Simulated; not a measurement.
The numbers below are computed, except where a source is named.
All-electron atom: Zn V in [Ar] 3d8. Code: a radial shooting solver on a logarithmic mesh with Libxc functionals. Model: non-relativistic Kohn-Sham, TASK exchange with Perdew-Wang LDA correlation, spin-polarised, spherical densities, point nucleus; open shells are filled with parallel spins first; meta-GGA in the generalised Kohn-Sham scheme.

Local quantities along the radius. ELF = 1/(1 + alpha^2) is the electron localisation function; alpha = (tau - tau_W)/tau_unif compares the Pauli kinetic energy density with that of the uniform gas (summed over spins); s = |grad rho|/(2 (3 pi^2)^(1/3) rho^(4/3)) is the reduced gradient.

r (bohr),ELF,alpha,s
0.003389,1.000,0.01782,0.3926
0.003821,1.000,0.01845,0.3960
0.004309,1.000,0.01919,0.3998
0.004858,1.000,0.02006,0.4041
0.005434,1.000,0.02102,0.4087
0.006127,1.000,0.02224,0.4142
0.006908,0.999,0.02369,0.4205
0.007726,0.999,0.02532,0.4273
0.008711,0.999,0.02744,0.4355
0.009822,0.999,0.03004,0.4448
0.01107,0.999,0.03328,0.4556
0.01239,0.999,0.03705,0.4670
0.01397,0.998,0.04216,0.4810
0.01575,0.998,0.04878,0.4972
0.01775,0.997,0.05750,0.5157
0.01986,0.995,0.06830,0.5354
0.02239,0.993,0.08395,0.5595
0.02525,0.989,0.1058,0.5869
0.02846,0.982,0.1369,0.6177
0.03184,0.969,0.1785,0.6493
0.0359,0.944,0.2436,0.6850
0.04047,0.896,0.3404,0.7204
0.04527,0.818,0.4725,0.7486
0.05104,0.688,0.6739,0.7657
0.05755,0.529,0.9435,0.7570
0.06489,0.390,1.251,0.7088
0.07258,0.310,1.491,0.6238
0.08183,0.287,1.577,0.5045
0.09226,0.325,1.440,0.3906
0.104,0.422,1.171,0.3157
0.1164,0.544,0.9146,0.2913
0.1312,0.669,0.7036,0.3069
0.1479,0.755,0.5697,0.3528
0.1654,0.796,0.5057,0.4139
0.1865,0.802,0.4973,0.4931
0.2103,0.760,0.5625,0.5805
0.2371,0.646,0.7405,0.6631
0.2652,0.469,1.063,0.7075
0.2991,0.289,1.569,0.6676
0.3372,0.212,1.926,0.5102
0.3802,0.249,1.737,0.3210
0.4252,0.380,1.277,0.2242
0.4794,0.564,0.8790,0.2219
0.5406,0.697,0.6590,0.2798
0.6095,0.762,0.5589,0.3639
0.6817,0.779,0.5319,0.4555
0.7686,0.765,0.5546,0.5682
0.8667,0.717,0.6289,0.7027
0.9694,0.636,0.7559,0.8581
1.093,0.509,0.9820,1.073
1.232,0.352,1.358,1.363
1.389,0.201,1.995,1.765
1.554,0.100,3.005,2.289
1.752,0.040,4.874,3.082
1.976,0.015,8.204,4.256
2.228,0.005,14.40,6.096
2.491,0.002,25.71,8.908
2.809,0.000,51.99,14.14

On this mesh the ELF has minima near r = 0.082, 0.34 bohr, which separate the shells, and maxima near 0.19 (0.80), 0.68 (0.78).

Time and hardware: the run behind this took 0.09 s on one thread of Arm Neoverse V2. The host was shared with other jobs, which can slow a run.
